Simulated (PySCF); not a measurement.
Isomers of C3H13NOSi2, mass 135.054 u with the commonest isotopes. Method: PBE0/pcSseg-1 in PySCF (dipole) on a GFN2-xTB geometry, gas phase. One conformer each, none proved a minimum here; rigid rotors.

Question: Order these by rotational constant C, smallest first.
A. `[CH3:1][O:2][SiH2:3][CH2:4][N:5]([CH3:6])[SiH3:7]` with C1–O2–Si3–C4 -175°, O2–Si3–C4–N5 -111°, Si3–C4–N5–C6 71°
B. `[CH3:1][CH:2]([CH3:3])[O:4][SiH2:5][SiH2:6][NH2:7]` with C1–C2–O4–Si5 -57°, C2–O4–Si5–Si6 -169°, O4–Si5–Si6–N7 -175°, Si5–Si6–N7–H 176° and -47°
C. `[CH3:1][CH2:2][CH2:3][Si@H:4]([NH2:5])[O:6][SiH3:7]` with C1–C2–C3–Si4 -177°, C2–C3–Si4–N5 167°, C3–Si4–N5–H -167° and 55°, C3–Si4–O6–Si7 48°

Answer: B (649.6 MHz), A (664.3 MHz), C (761.8 MHz).

Question: Order these by out-of-plane moment Σ m c² = (Ia + Ib − Ic)/2, largest first.
A. `[CH3:1][O:2][SiH2:3][CH2:4][N:5]([CH3:6])[SiH3:7]` with C1–O2–Si3–C4 -175°, O2–Si3–C4–N5 -111°, Si3–C4–N5–C6 71°
B. `[CH3:1][CH2:2][CH2:3][Si@H:4]([NH2:5])[O:6][SiH3:7]` with C1–C2–C3–Si4 -177°, C2–C3–Si4–N5 167°, C3–Si4–N5–H -167° and 55°, C3–Si4–O6–Si7 48°
C. `[CH3:1][CH:2]([CH3:3])[O:4][SiH2:5][SiH2:6][NH2:7]` with C1–C2–O4–Si5 -57°, C2–O4–Si5–Si6 -169°, O4–Si5–Si6–N7 -175°, Si5–Si6–N7–H 176° and -47°

Answer: B (31.50 u·Å²), A (24.94 u·Å²), C (17.48 u·Å²).

Question: Order these by rotational constant A, smallest first.
A. `[CH3:1][CH2:2][CH2:3][Si@H:4]([NH2:5])[O:6][SiH3:7]` with C1–C2–C3–Si4 -177°, C2–C3–Si4–N5 167°, C3–Si4–N5–H -167° and 55°, C3–Si4–O6–Si7 48°
B. `[CH3:1][O:2][SiH2:3][CH2:4][N:5]([CH3:6])[SiH3:7]` with C1–O2–Si3–C4 -175°, O2–Si3–C4–N5 -111°, Si3–C4–N5–C6 71°
C. `[CH3:1][CH:2]([CH3:3])[O:4][SiH2:5][SiH2:6][NH2:7]` with C1–C2–O4–Si5 -57°, C2–O4–Si5–Si6 -169°, O4–Si5–Si6–N7 -175°, Si5–Si6–N7–H 176° and -47°

Answer: A (1955 MHz), C (4442 MHz), B (4806 MHz).

```json
{"SMILES": "CC(C)O[SiH2][SiH2]N", "point group": "C1", "Ia (u·Å²)": "113.78", "Ib (u·Å²)": "699.12", "Ic (u·Å²)": "777.94", "κ": "-0.96", "μa (D)": "0.18", "μb (D)": "0.54", "μc (D)": "0.90"}
{"SMILES": "CO[SiH2]CN(C)[SiH3]", "point group": "C1", "Ia (u·Å²)": "105.16", "Ib (u·Å²)": "705.45", "Ic (u·Å²)": "760.74", "κ": "-0.97", "μa (D)": "1.41", "μb (D)": "0.28", "μc (D)": "0.11"}
{"SMILES": "CCC[Si@H](N)O[SiH3]", "point group": "C1", "Ia (u·Å²)": "258.50", "Ib (u·Å²)": "467.90", "Ic (u·Å²)": "663.41", "κ": "-0.47", "μa (D)": "0.15", "μb (D)": "1.07", "μc (D)": "0.45"}
```

Time and hardware: 3 timed runs behind this (PBE0/pcSseg-1 NMR shielding; inputs of 20 atoms) took 32 to 97 s of wall time each, on one thread of various Arm Neoverse and Intel Xeon processors. The hosts were shared with other jobs, which can slow a run.
